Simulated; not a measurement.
Nudged elastic band run: BBrCl₂H₂

Input:

```yaml
crystal:
  periodic: [false, false, false]
  atoms:
    - { symbol: B, position_ang: [0.990429, -0.514307, 0.232727] }
    - { symbol: Br, position_ang: [1.770843, 1.150539, -0.306864] }
    - { symbol: Cl, position_ang: [0.726011, -1.781474, -0.947232] }
    - { symbol: Cl, position_ang: [0.543223, -0.770614, 1.906808] }
    - { symbol: H, position_ang: [-1.795418, 1.252315, -0.555809] }
    - { symbol: H, position_ang: [-2.235087, 0.663443, -0.329629] }
basis:
  gaussian: { orbitals: def2-SVP }
hamiltonian:
  xc: pbe
neb:
  order_check: false
  images: 8
  f_tol: 0.05
  max_iterations: 60
  climbing: false
  final_atoms:
    - { symbol: B, position_ang: [-0.18467521, -1.03857655, 0.35789888] }
    - { symbol: Br, position_ang: [0.88310741, 2.30884236, -0.76949721] }
    - { symbol: Cl, position_ang: [0.60492266, -1.99570571, -0.87381504] }
    - { symbol: Cl, position_ang: [0.44443148, -0.98034855, 1.98808824] }
    - { symbol: H, position_ang: [-0.54345305, 2.14972553, -0.79245596] }
    - { symbol: H, position_ang: [-1.20433228, -0.44403508, 0.08978208] }
  initial_path:
    images:
      - { positions_ang: [[0.990429, -0.514307, 0.232727], [1.770843, 1.150539, -0.306864], [0.726011, -1.781474, -0.947232], [0.543223, -0.770614, 1.906808], [-1.795418, 1.252315, -0.555809], [-2.235087, 0.663443, -0.329629]] }
      - { positions_ang: [[0.80508026, -0.50739932, 0.22076139], [1.62411088, 1.24913031, -0.34934344], [0.66141784, -1.76091452, -0.959813], [0.48340277, -0.74891732, 1.90017742], [-1.57650568, 1.2092241, -0.52518791], [-1.99750506, 0.55877875, -0.28659346]] }
      - { positions_ang: [[0.61973152, -0.50049163, 0.20879579], [1.47737876, 1.34772162, -0.39182288], [0.59682467, -1.74035504, -0.97239401], [0.42358253, -0.72722064, 1.89354684], [-1.35759337, 1.16613319, -0.49456681], [-1.75992312, 0.4541145, -0.24355792]] }
      - { positions_ang: [[0.43438277, -0.49358395, 0.19683018], [1.33064664, 1.44631293, -0.43430232], [0.53223151, -1.71979556, -0.98497501], [0.3637623, -0.70552396, 1.88691626], [-1.13868105, 1.12304229, -0.46394572], [-1.52234118, 0.34945025, -0.20052239]] }
      - { positions_ang: [[0.24903403, -0.48667626, 0.18486458], [1.18391452, 1.54490424, -0.47678177], [0.46763835, -1.69923609, -0.99755602], [0.30394207, -0.68382727, 1.88028567], [-0.91976873, 1.07995139, -0.43332462], [-1.28475923, 0.244786, -0.15748685]] }
      - { positions_ang: [[0.1184669, -0.54492844, 0.19877257], [1.08527723, 1.67360461, -0.52818546], [0.45418409, -1.72303961, -0.98939858], [0.29296523, -0.70713111, 1.88931681], [-0.78066152, 1.17966367, -0.45961873], [-1.17023093, 0.12173288, -0.11088562]] }
      - { positions_ang: [[0.04268137, -0.66834047, 0.23855414], [1.03473478, 1.83241405, -0.58851339], [0.49186873, -1.79120613, -0.96050269], [0.33083179, -0.77543547, 1.91400967], [-0.7213594, 1.42217913, -0.54282804], [-1.17875627, -0.01970911, -0.06071869]] }
      - { positions_ang: [[-0.03310416, -0.79175249, 0.27833572], [0.98419232, 1.99122348, -0.64884133], [0.52955337, -1.85937266, -0.93160681], [0.36869835, -0.84373983, 1.93870253], [-0.66205728, 1.6646946, -0.62603735], [-1.18728161, -0.1611511, -0.01055177]] }
      - { positions_ang: [[-0.10888969, -0.91516452, 0.3181173], [0.93364986, 2.15003292, -0.70916927], [0.56723802, -1.92753919, -0.90271092], [0.40656492, -0.91204419, 1.96339539], [-0.60275517, 1.90721006, -0.70924665], [-1.19580694, -0.30259309, 0.03961516]] }
      - { positions_ang: [[-0.18467521, -1.03857655, 0.35789888], [0.88310741, 2.30884236, -0.76949721], [0.60492266, -1.99570571, -0.87381504], [0.44443148, -0.98034855, 1.98808824], [-0.54345305, 2.14972553, -0.79245596], [-1.20433228, -0.44403508, 0.08978208]] }
```

Launched with:

```bash
$ dft run input.yaml --threads 2 --pin off --max-ram 3072MiB --backend cpu --events-out ev --progress --plain --runs-dir out
```

Output, in part (warnings, iteration lines, the closing report on the highest movable image, with atoms numbered from 0):

```
NEB end point (image 0): max|allowed force component| = 1.751e-2 eV/Å (the criterion of neb.relax_end_points is 1.000e-2)
NEB end point (image 9): max|allowed force component| = 2.992e-2 eV/Å (the criterion of neb.relax_end_points is 1.000e-2)
NEB iter   1: max|band force component| = 3.111e0 eV/Å  barrier→ = 1.9729 eV  barrier← = 1.4890 eV  Δτ_max = 0.2000 Å  (250 SCF iters)
NEB iter   2: max|band force component| = 1.950e0 eV/Å  barrier→ = 1.5814 eV  barrier← = 1.0975 eV  Δτ_max = 0.2000 Å  (248 SCF iters)
NEB iter   3: max|band force component| = 7.695e0 eV/Å  barrier→ = 1.4018 eV  barrier← = 0.9179 eV  Δτ_max = 0.1009 Å  (224 SCF iters)
NEB iter   4: max|band force component| = 1.591e0 eV/Å  barrier→ = 1.2183 eV  barrier← = 0.7344 eV  Δτ_max = 0.1967 Å  (228 SCF iters)
NEB iter   5: max|band force component| = 3.368e0 eV/Å  barrier→ = 1.2880 eV  barrier← = 0.8040 eV  Δτ_max = 0.1026 Å  (237 SCF iters)
NEB iter   6: max|band force component| = 1.127e0 eV/Å  barrier→ = 1.1326 eV  barrier← = 0.6487 eV  Δτ_max = 0.0505 Å  (226 SCF iters)
NEB iter   7: max|band force component| = 4.032e-1 eV/Å  barrier→ = 1.1255 eV  barrier← = 0.6415 eV  Δτ_max = 0.1014 Å  (214 SCF iters)
NEB iter   8: max|band force component| = 1.184e0 eV/Å  barrier→ = 1.1214 eV  barrier← = 0.6374 eV  Δτ_max = 0.0506 Å  (217 SCF iters)
NEB iter   9: max|band force component| = 1.999e-1 eV/Å  barrier→ = 1.1219 eV  barrier← = 0.6379 eV  Δτ_max = 0.0911 Å  (210 SCF iters)
NEB iter  10: max|band force component| = 2.810e-1 eV/Å  barrier→ = 1.1406 eV  barrier← = 0.6566 eV  Δτ_max = 0.0462 Å  (209 SCF iters)
NEB iter  11: max|band force component| = 7.553e-1 eV/Å  barrier→ = 1.1405 eV  barrier← = 0.6565 eV  Δτ_max = 0.0231 Å  (210 SCF iters)
NEB iter  12: max|band force component| = 2.387e-1 eV/Å  barrier→ = 1.1359 eV  barrier← = 0.6520 eV  Δτ_max = 0.0461 Å  (204 SCF iters)
NEB iter  13: max|band force component| = 6.310e-1 eV/Å  barrier→ = 1.1335 eV  barrier← = 0.6496 eV  Δτ_max = 0.0231 Å  (211 SCF iters)
NEB iter  14: max|band force component| = 1.417e-1 eV/Å  barrier→ = 1.1327 eV  barrier← = 0.6487 eV  Δτ_max = 0.0267 Å  (214 SCF iters)
NEB iter  15: max|band force component| = 8.412e-2 eV/Å  barrier→ = 1.1318 eV  barrier← = 0.6478 eV  Δτ_max = 0.0457 Å  (203 SCF iters)
NEB iter  16: max|band force component| = 4.150e-1 eV/Å  barrier→ = 1.1317 eV  barrier← = 0.6478 eV  Δτ_max = 0.0229 Å  (188 SCF iters)
NEB iter  17: max|band force component| = 1.031e-1 eV/Å  barrier→ = 1.1302 eV  barrier← = 0.6463 eV  Δτ_max = 0.0464 Å  (215 SCF iters)
NEB iter  18: max|band force component| = 8.546e-1 eV/Å  barrier→ = 1.1309 eV  barrier← = 0.6469 eV  Δτ_max = 0.0232 Å  (198 SCF iters)
NEB iter  19: max|band force component| = 2.783e-1 eV/Å  barrier→ = 1.1315 eV  barrier← = 0.6475 eV  Δτ_max = 0.0460 Å  (198 SCF iters)
NEB iter  20: max|band force component| = 7.849e-2 eV/Å  barrier→ = 1.1284 eV  barrier← = 0.6444 eV  Δτ_max = 0.0920 Å  (212 SCF iters)
NEB iter  21: max|band force component| = 5.551e-1 eV/Å  barrier→ = 1.1215 eV  barrier← = 0.6375 eV  Δτ_max = 0.0463 Å  (210 SCF iters)
NEB iter  22: max|band force component| = 2.012e-1 eV/Å  barrier→ = 1.1150 eV  barrier← = 0.6310 eV  Δτ_max = 0.0925 Å  (217 SCF iters)
NEB iter  23: max|band force component| = 2.551e-1 eV/Å  barrier→ = 1.1336 eV  barrier← = 0.6497 eV  Δτ_max = 0.0462 Å  (208 SCF iters)
NEB iter  24: max|band force component| = 8.673e-2 eV/Å  barrier→ = 1.1327 eV  barrier← = 0.6487 eV  Δτ_max = 0.0911 Å  (206 SCF iters)
NEB iter  25: max|band force component| = 3.016e0 eV/Å  barrier→ = 1.1278 eV  barrier← = 0.6438 eV  Δτ_max = 0.0462 Å  (217 SCF iters)
NEB iter  26: max|band force component| = 9.691e-1 eV/Å  barrier→ = 1.1268 eV  barrier← = 0.6428 eV  Δτ_max = 0.0413 Å  (221 SCF iters)
NEB iter  27: max|band force component| = 1.617e-1 eV/Å  barrier→ = 1.1280 eV  barrier← = 0.6440 eV  Δτ_max = 0.0918 Å  (202 SCF iters)
NEB iter  28: max|band force component| = 1.642e-1 eV/Å  barrier→ = 1.1330 eV  barrier← = 0.6490 eV  Δτ_max = 0.0820 Å  (209 SCF iters)
NEB iter  29: max|band force component| = 3.018e-1 eV/Å  barrier→ = 1.1317 eV  barrier← = 0.6478 eV  Δτ_max = 0.0409 Å  (213 SCF iters)
NEB iter  30: max|band force component| = 1.270e-1 eV/Å  barrier→ = 1.1305 eV  barrier← = 0.6465 eV  Δτ_max = 0.0819 Å  (204 SCF iters)
NEB iter  31: max|band force component| = 1.765e-1 eV/Å  barrier→ = 1.1243 eV  barrier← = 0.6404 eV  Δτ_max = 0.0407 Å  (215 SCF iters)
NEB iter  32: max|band force component| = 1.597e-1 eV/Å  barrier→ = 1.1253 eV  barrier← = 0.6413 eV  Δτ_max = 0.0204 Å  (184 SCF iters)
NEB iter  33: max|band force component| = 4.310e-1 eV/Å  barrier→ = 1.1278 eV  barrier← = 0.6439 eV  Δτ_max = 0.0102 Å  (207 SCF iters)
NEB iter  34: max|band force component| = 1.333e-1 eV/Å  barrier→ = 1.1277 eV  barrier← = 0.6438 eV  Δτ_max = 0.0204 Å  (172 SCF iters)
NEB iter  35: max|band force component| = 6.323e-2 eV/Å  barrier→ = 1.1235 eV  barrier← = 0.6396 eV  Δτ_max = 0.0129 Å  (211 SCF iters)
NEB iter  36: max|band force component| = 3.701e-2 eV/Å  barrier→ = 1.1241 eV  barrier← = 0.6401 eV  Δτ_max = 0.0000 Å  (386 SCF iters)
Total energy: -95762.99684429 eV, -3519.2252235371 hartree
Atom 0 at    -0.001576    -0.395148     0.139287 Å, force    -0.171674    -0.097498     0.024723 eV/Å
Atom 1 at     0.998453     1.627469    -0.517591 Å, force    -0.043456     0.099525    -0.037569 eV/Å
Atom 2 at     0.430057    -1.634180    -1.046611 Å, force     0.021590    -0.030547     0.006695 eV/Å
Atom 3 at     0.264807    -0.603605     1.875216 Å, force     0.021105    -0.027200     0.016077 eV/Å
Atom 4 at    -0.506356     0.933491    -0.357935 Å, force     0.133095     0.092821    -0.025132 eV/Å
Atom 5 at    -1.185384     0.071875    -0.092365 Å, force     0.039341    -0.037101     0.015206 eV/Å
Dipole moment:    -0.236566     0.140100    -0.062795 e Å
```

The run converged. No image climbed, so the highest image needn't sit at the top of the path. The orbitals stay closed-shell, which can raise the energy where a bond breaks towards radicals; this wasn't checked here.

Final band (atoms are numbered from 1 in the order of the input):

```json
{"image": "0", "path coordinate (Å)": "0.00", "energy (kJ/mol)": "0.0", "B1–Br2 (Å)": "1.92", "H5–H6 (Å)": "0.77", "B1–H6 (Å)": "3.48"}
{"image": "1", "path coordinate (Å)": "0.51", "energy (kJ/mol)": "1.4", "B1–Br2 (Å)": "1.92", "H5–H6 (Å)": "0.77", "B1–H6 (Å)": "3.04"}
{"image": "2", "path coordinate (Å)": "1.02", "energy (kJ/mol)": "9.6", "B1–Br2 (Å)": "1.92", "H5–H6 (Å)": "0.77", "B1–H6 (Å)": "2.59"}
{"image": "3", "path coordinate (Å)": "1.53", "energy (kJ/mol)": "35.5", "B1–Br2 (Å)": "1.95", "H5–H6 (Å)": "0.77", "B1–H6 (Å)": "2.10"}
{"image": "4", "path coordinate (Å)": "2.04", "energy (kJ/mol)": "78.9", "B1–Br2 (Å)": "2.05", "H5–H6 (Å)": "0.84", "B1–H6 (Å)": "1.57"}
{"image": "5", "path coordinate (Å)": "2.55", "energy (kJ/mol)": "108.5", "B1–Br2 (Å)": "2.35", "H5–H6 (Å)": "1.13", "B1–H6 (Å)": "1.29"}
{"image": "6", "path coordinate (Å)": "3.06", "energy (kJ/mol)": "70.2", "B1–Br2 (Å)": "2.85", "H5–H6 (Å)": "1.52", "B1–H6 (Å)": "1.23"}
{"image": "7", "path coordinate (Å)": "3.57", "energy (kJ/mol)": "51.2", "B1–Br2 (Å)": "3.34", "H5–H6 (Å)": "1.88", "B1–H6 (Å)": "1.22"}
{"image": "8", "path coordinate (Å)": "4.08", "energy (kJ/mol)": "47.6", "B1–Br2 (Å)": "3.68", "H5–H6 (Å)": "2.30", "B1–H6 (Å)": "1.21"}
{"image": "9", "path coordinate (Å)": "4.59", "energy (kJ/mol)": "46.7", "B1–Br2 (Å)": "3.69", "H5–H6 (Å)": "2.82", "B1–H6 (Å)": "1.21"}
```

The run took 6.4 min on 2 threads of Arm Neoverse V1 (shared host), peak memory 0.13 GiB.
